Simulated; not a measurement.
Reactions of AlBH8OSi2 (`[AlH2][B]([SiH3])O[SiH3]`).

Program: an electronic-structure code. Geometries: PBE0-D4/def2-TZVP. ΔE: electronic, gas phase. CCSD(T)/CBS is the MP2 limit (def2-TZVPP, def2-QZVPP) plus CCSD(T) − MP2 in def2-TZVPP, frozen cores. This one scheme is used for every species. DFT in def2-TZVPP. B3LYP here is the variant with VWN-RPA as its local correlation; programs differ in this. For Mg, Se outer-core shells are correlated without core-valence functions, which leaves a few kJ/mol of doubt a bond. Scalar relativity is left out up to krypton. One conformer a species, not always the lowest. Close contacts that the SMILES don't draw, and that count in the energies: H···Al 2.01 Å in `[AlH2][S][AlH][SiH3]`; H···Al 1.98 Å in `[CH3][AlH][SiH2]S[SiH3]`; Al···Cl 2.52 Å in `C[SiH](Cl)[SiH2][AlH2]`.

```tsv
reaction	CCSD/CBS(def2) (kJ/mol)	B2PLYP (kJ/mol)	ωB97M-V (kJ/mol)	B3LYP-D4 (kJ/mol)	CCSD(T)/CBS(def2) (kJ/mol)
`[AlH2][B]([SiH3])O[SiH3]` + `C[SeH]` → `C[Se][SiH3]` + `[AlH2][BH]O[SiH3]`	-79	-79	-73	-73	-76
`[AlH2][B]([SiH3])O[SiH3]` + `[OH][Mg][O][SiH3]` → `[SiH3][O][Mg][O][SiH3]` + `[AlH2][BH]O[SiH3]`	-146	-145	-133	-134	-139
`[AlH2][B]([SiH3])O[SiH3]` + `C[SiH2][AlH][OH]` → `C[SiH2][AlH][O][SiH3]` + `[AlH2][BH]O[SiH3]`	-129	-131	-122	-125	-122
`[AlH2][B]([SiH3])O[SiH3]` + `[SiH3][AlH][SH]` → `[AlH2][S][AlH][SiH3]` + `[SiH3]BO[SiH3]`	-164	-162	-166	-157	-164
`[AlH2][B]([SiH3])O[SiH3]` + `OB(O[SiH3])O[SiH3]` → `[SiH3]OB(O[SiH3])O[SiH3]` + `[AlH2][BH]O[SiH3]`	-123	-126	-116	-118	-117
`[AlH2][B]([SiH3])O[SiH3]` + `[CH3][AlH][SiH2]S` → `[CH3][AlH][SiH2]S[SiH3]` + `[AlH2][BH]O[SiH3]`	-94	-92	-97	-91	-95
`[AlH2][B]([SiH3])O[SiH3]` + `O[Si](O)(O)O` → `O[Si](O)(O)[O][AlH2]` + `[SiH3]BO[SiH3]`	-202	-207	-196	-200	-196
`[AlH2][B]([SiH3])O[SiH3]` + `C[SiH](Cl)[SiH2]O` → `C[SiH](Cl)[SiH2][AlH2]` + `OB([SiH3])O[SiH3]`	-134	-136	-142	-137	-137
`[AlH2][B]([SiH3])O[SiH3]` + `N=C(N)O` → `N/C(O)=[N]\[AlH2]` + `[SiH3]BO[SiH3]`	-148	-158	-147	-152	-144
`[AlH2][B]([SiH3])O[SiH3]` + `[OH][AlH][SiH3]` → `[SiH3][O][AlH][SiH3]` + `[AlH2][BH]O[SiH3]`	-129	-132	-121	-124	-122
```

Largest T1 diagnostic: 0.014, for `[AlH2][B]([SiH3])O[SiH3]`.

Wall-clock times of runs on species here (6 to 16 atoms): PBE0-D4/def2-TZVPP single point (24 runs), 1.5 to 8.5 s each on 2 to 4 threads, plus one NVIDIA H100 GPU for 2 of the runs; PBE0-D4/def2-TZVP vibrational analysis (16 runs), 43 s to 6 min each on 2 to 4 threads, plus one NVIDIA H100 GPU for one of the runs. They ran on various AMD EPYC, Arm Neoverse and Intel Xeon processors (where recorded). Some hosts and some GPUs were shared, and the program was a development build.
